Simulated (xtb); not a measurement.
Si(H)(F)(Br)(OMe) (CH4BrFOSi), SMILES CO[SiH](F)Br. All values are semi-empirical tight-binding results from xtb (GFN2-xTB unless named), good for trends rather than for accurate numbers. Coordinates come from a GFN2-xTB optimisation. This is a generated structure with no PubChem entry under its InChIKey; it may be hypothetical. Other conformers were not sampled.

Optimised geometry:

Bond lengths (Å): Si1–F2 1.602, Si1–Br3 2.170, Si1–O4 1.597, Si1–H6 1.441, O4–C5 1.398, C5–H7 1.091, C5–H8 1.091, C5–H9 1.089. Bond angles (°): F2–Si1–Br3 108.0, F2–Si1–O4 110.6, F2–Si1–H6 105.6, Br3–Si1–O4 102.1, Br3–Si1–H6 112.9, O4–Si1–H6 117.6, Si1–O4–C5 131.7, O4–C5–H7 110.8, O4–C5–H8 110.3, O4–C5–H9 107.6, H7–C5–H8 109.2, H7–C5–H9 109.6, H8–C5–H9 109.4.
Charge 0, spin multiplicity 1.

```yaml
orbital_gap: 6.61 eV
zero_point_energy: 33.9 kcal/mol
G − E(el) at 298.15 K (modified RRHO): 13.0 kcal/mol
static polarisability (D4 model): 71.4 bohr³
solvation energy, GFN2-xTB/ALPB(water): -0.3 kcal/mol
solvation energy, GFN2-xTB/ALPB(methanol): -3.6 kcal/mol
```

Q: Give the atomic charges and the Wiberg bond orders between heavy atoms. (Estimate from the structure and the level; the computed values follow.)

A: charges (e) Si1 0.62, F2 -0.27, Br3 -0.14, O4 -0.35, C5 0.05, H6 -0.05, H7 0.04, H8 0.04, H9 0.06. Bond orders Si1–F2 1.08, Si1–Br3 1.12, Si1–O4 1.20, O4–C5 0.98.
